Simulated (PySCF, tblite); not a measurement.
C₄H₁₂BCl₂Ga.
Numbering: `[CH3:1][CH:2]([CH3:3])[CH2:4][BH-:5]1[Cl+:6][GaH2-:7][Cl+:8]1` (hydrogens: H9, H10, H11 on C1; H12 on C2; H13, H14, H15 on C3; H16, H17 on C4; H18 on B5; H19, H20 on Ga7)

Cartesian coordinates in Å at the GFN2-xTB level; atoms count from 1:
```xyz
20
C4H12BCl2Ga angstrom
C     -2.513   -0.808    0.034
C     -0.991   -0.674    0.093
C     -0.598    0.088    1.357
C     -0.482    0.007   -1.189
B      1.105    0.114   -1.451
Cl     1.917    1.527   -0.442
Ga     3.187   -0.006    0.625
Cl     2.052   -1.383   -0.763
H     -2.886   -1.328    0.914
H     -2.979    0.174   -0.007
H     -2.817   -1.368   -0.847
H     -0.566   -1.683    0.145
H     -1.083   -0.353    2.225
H     -0.906    1.129    1.285
H      0.482    0.052    1.529
H     -0.918   -0.536   -2.032
H     -0.915    1.010   -1.233
H      1.418    0.268   -2.577
H      4.680    0.101    0.213
H      2.810   -0.205    2.118
```

Jobs on this species (20 atoms, 106 electrons) with PySCF (density fitting) and tblite. Hardware of each: an Arm Neoverse N1 with one thread (shared host). Other jobs ran on the host; a repeat could differ by tens of per cent or more.

```csv
level and settings,work,basis functions,SCF cycles,wall time
PBE0/pcSseg-1,"shieldings, charges and field gradients, density and orbital grids written",234,?,?
GFN2-xTB,Hessian by finite differences,–,–,–
GFN2-xTB,L-BFGS relaxation,–,–,–
```

**Question.** Fill in the missing figures.

**Answer.** 
- PBE0/pcSseg-1; shieldings, charges and field gradients, density and orbital grids written: 2.1 min, 11 SCF cycles
